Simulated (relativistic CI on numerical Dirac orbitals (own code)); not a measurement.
Mt LXXXIV: computed level list

Calculated at this level of theory: Dirac-Coulomb-Breit CI, KLI orbitals optimised for each configuration, model QED, unscaled Slater integrals (own radial code, finite nucleus).

CI space (outside the closed core [Ne]): 3s2 3p6 3d8, 3s2 3p5 3d9, 3s2 3p4 3d10, 3s 3p6 3d9, 3p6 3d10, 3s 3p5 3d10, 3s2 3p6 3d7 4s, 3s2 3p6 3d7 4p, 3s2 3p6 3d7 4d, 3s2 3p4 3d9 4s, 3s2 3p5 3d8 4s, 3s2 3p6 3d7 4f, 3s2 3p4 3d9 4p, 3s2 3p6 3d6 4s2, 3s2 3p5 3d8 4p, 3s2 3p4 3d9 4d, 3s2 3p6 3d6 4s 4p, 3s 3p5 3d9 4s, 3s2 3p5 3d8 4d, 3s2 3p6 3d6 4s 4d, 3s2 3p6 3d7 5s, 3s2 3p6 3d6 4p2, 3s2 3p5 3d7 4s2, 3s2 3p5 3d8 4f, 3s 3p5 3d9 4p, 3s2 3p6 3d7 5p, 3s 3p6 3d8 4s, 3s2 3p6 3d6 4p 4d, 3s2 3p5 3d7 4s 4p, 3s2 3p6 3d7 5d, 3s 3p5 3d9 4d, 3s2 3p6 3d7 5f, 3s2 3p6 3d7 5g, 3s 3p6 3d8 4p, 3p6 3d9 4s, 3s2 3p4 3d8 4s2. Levels of other configurations are missing.

| No. | Configuration | Term | J | E (Ry) | % | Lifetime (s) | jj configuration (%) |
| --- | --- | --- | --- | --- | --- | --- | --- |
| 41 | 3s2 3p6 3d7 4s | 3F | 3 | 319.556 | 45 | 5.00e-12 | 3d3/2^3 3d5/2^4 4s (100) |
| 42 | 3s2 3p6 3d7 4s | 5F | 5 | 319.825 | 41 | 1.14e-11 | 3d3/2^3 3d5/2^4 4s (100) |
| 43 | 3s2 3p6 3d7 4s | 3F | 4 | 320.170 | 41 | 4.46e-12 | 3d3/2^3 3d5/2^4 4s (100) |
| 44 | 3s2 3p6 3d7 4s | 5P | 2 | 320.688 | 34 | 2.93e-12 | 3d3/2^3 3d5/2^4 4s (100) |
| 45 | 3s2 3p6 3d7 4s | 5P | 1 | 320.695 | 26 | 3.76e-12 | 3d3/2^3 3d5/2^4 4s (100) |
| 46 | 3s2 3p6 3d7 4s | 3H | 6 | 320.756 | 100 | 9.08e-12 | 3d3/2^3 3d5/2^4 4s (100) |
| 47 | 3s2 3p6 3d7 4s | 5P | 3 | 320.824 | 52 | 1.29e-11 | 3d3/2^3 3d5/2^4 4s (100) |
| 48 | 3s2 3p6 3d7 4s | 1H | 5 | 321.057 | 60 | 4.81e-12 | 3d3/2^3 3d5/2^4 4s (100) |
| 49 | 3s2 3p6 3d7 4s | 3P | 1 | 321.074 | 49 | 4.02e-12 | 3d3/2^3 3d5/2^4 4s (100) |
| 50 | 3s2 3p6 3d7 4s | 3P | 0 | 321.253 | 100 | 3.84e-12 | 3d3/2^3 3d5/2^4 4s (100) |
| 51 | 3s2 3p6 3d7 4s | 3P | 2 | 321.294 | 43 | 3.58e-12 | 3d3/2^3 3d5/2^4 4s (100) |
| 52 | 3s2 3p6 3d7 4s | 3F | 4 | 321.991 | 66 | 7.08e-12 | 3d3/2^3 3d5/2^4 4s (100) |
| 53 | 3s2 3p6 3d7 4s | 3F | 3 | 322.109 | 49 | 6.48e-12 | 3d3/2^3 3d5/2^4 4s (100) |
| 54 | 3s2 3p6 3d7 4s | 1F | 3 | 322.490 | 42 | 5.26e-12 | 3d3/2^3 3d5/2^4 4s (100) |
| 55 | 3s2 3p6 3d7 4s | 3F | 2 | 322.559 | 57 | 5.12e-12 | 3d3/2^3 3d5/2^4 4s (100) |
| 56 | 3s2 3p6 3d7 4s | 3D | 1 | 324.878 | 88 | 1.57e-12 | 3d3/2^3 3d5/2^4 4s (100) |
| 57 | 3s2 3p6 3d7 4s | 3D | 2 | 324.990 | 53 | 1.74e-12 | 3d3/2^3 3d5/2^4 4s (100) |
| 58 | 3s2 3p4 3d10 | 3P | 1 | 329.505 | 100 | 5.43e-15 | 3p1/2 3p3/2^3 (100) |
| 59 | 3s2 3p4 3d10 | 1D | 2 | 331.117 | 65 | 4.56e-15 | 3p1/2 3p3/2^3 (96) |
| 60 | 3s2 3p6 3d7 4p | 5G° | 4 | 333.225 | 34 | 2.12e-13 | 3d3/2^3 3d5/2^4 4p1/2 (100) |
| 61 | 3s2 3p6 3d7 4p | 5F° | 3 | 333.253 | 30 | 4.06e-14 | 3d3/2^3 3d5/2^4 4p1/2 (100) |
| 62 | 3s2 3p6 3d7 4p | 3I° | 5 | 333.799 | 28 | 2.17e-13 | 3d3/2^3 3d5/2^4 4p1/2 (100) |
| 63 | 3s2 3p6 3d7 4p | 5D° | 4 | 334.023 | 24 | 1.67e-14 | 3d3/2^3 3d5/2^4 4p1/2 (100) |
| 64 | 3s2 3p6 3d7 4p | 3F° | 2 | 334.541 | 30 | 1.18e-13 | 3d3/2^3 3d5/2^4 4p1/2 (100) |
| 65 | 3s2 3p6 3d7 4p | 3D° | 1 | 334.550 | 38 | 9.77e-14 | 3d3/2^3 3d5/2^4 4p1/2 (100) |
| 66 | 3s2 3p6 3d7 4p | 3I° | 6 | 334.661 | 39 | 1.01e-11 | 3d3/2^3 3d5/2^4 4p1/2 (100) |
| 67 | 3s2 3p6 3d7 4p | 5P° | 2 | 334.669 | 20 | 1.95e-13 | 3d3/2^3 3d5/2^4 4p1/2 (100) |
| 68 | 3s2 3p6 3d7 4p | 3P° | 0 | 334.720 | 43 | 9.47e-12 | 3d3/2^3 3d5/2^4 4p1/2 (100) |
| 69 | 3s2 3p6 3d7 4p | 3G° | 5 | 335.012 | 60 | 1.34e-14 | 3d3/2^3 3d5/2^4 4p1/2 (100) |
| 70 | 3s2 3p6 3d7 4p | 3D° | 3 | 335.148 | 32 | 1.78e-14 | 3d3/2^3 3d5/2^4 4p1/2 (100) |
| 71 | 3s2 3p6 3d7 4p | 3D° | 1 | 335.217 | 35 | 1.44e-14 | 3d3/2^3 3d5/2^4 4p1/2 (100) |
| 72 | 3s2 3p6 3d7 4p | 3G° | 4 | 335.870 | 31 | 7.89e-14 | 3d3/2^3 3d5/2^4 4p1/2 (100) |
| 73 | 3s2 3p6 3d7 4p | 3F° | 3 | 335.987 | 33 | 4.81e-14 | 3d3/2^3 3d5/2^4 4p1/2 (100) |
| 74 | 3s2 3p6 3d7 4p | 1F° | 3 | 336.460 | 29 | 1.85e-14 | 3d3/2^3 3d5/2^4 4p1/2 (100) |
| 75 | 3s2 3p6 3d7 4p | 3F° | 2 | 336.562 | 25 | 1.67e-14 | 3d3/2^3 3d5/2^4 4p1/2 (100) |
| 76 | 3s2 3p6 3d7 4p | 3F° | 2 | 338.681 | 67 | 1.89e-13 | 3d3/2^3 3d5/2^4 4p1/2 (100) |
| 77 | 3s2 3p6 3d7 4p | 3D° | 1 | 339.158 | 46 | 1.34e-14 | 3d3/2^3 3d5/2^4 4p1/2 (100) |
| 78 | 3s2 3p6 3d7 4s | 5F | 3 | 351.230 | 49 | 7.44e-12 | 3d3/2^2 3d5/2^5 4s (100) |
| 79 | 3s2 3p6 3d7 4s | 5F | 2 | 351.322 | 55 | 7.52e-12 | 3d3/2^2 3d5/2^5 4s (100) |
| 80 | 3s2 3p6 3d7 4s | 3F | 2 | 351.930 | 37 | 5.02e-12 | 3d3/2^2 3d5/2^5 4s (100) |
| 81 | 3s2 3p6 3d7 4s | 3P | 1 | 351.940 | 40 | 8.21e-12 | 3d3/2^2 3d5/2^5 4s (100) |
| 82 | 3s2 3p6 3d7 4s | 3G | 5 | 352.109 | 38 | 6.23e-12 | 3d3/2^2 3d5/2^5 4s (100) |
| 83 | 3s2 3p6 3d7 4s | 3H | 4 | 352.149 | 45 | 8.52e-12 | 3d3/2^2 3d5/2^5 4s (100) |
| 84 | 3s2 3p6 3d7 4s | 1G | 4 | 352.477 | 38 | 5.04e-12 | 3d3/2^2 3d5/2^5 4s (100) |
| 85 | 3s2 3p6 3d7 4s | 3G | 3 | 352.548 | 48 | 5.31e-12 | 3d3/2^2 3d5/2^5 4s (100) |

Energies count from the lowest computed level; ° marks odd parity; lifetimes are radiative, by E1, M1, E2, M2 decay to levels of this space only. Filled j subshells are mostly left out of the jj labels.

The mean weight of the leading LS term, summed over parents, in these 45 levels is 47 %, and that of the leading jj configuration (from the same eigenvectors) 100 %, so jj coupling describes them better and the LS labels are nominal.

At this charge energies of transitions that change n are usually good to better than 1 %, and those within a shell (Δn = 0) to a few per cent.

LS names give the leading component of a level, which can be under half, so a name can repeat, a term be missing and a line seem to break the LS rules.

Time and hardware: the run behind this took 10 s of wall time on one thread (processor not recorded).
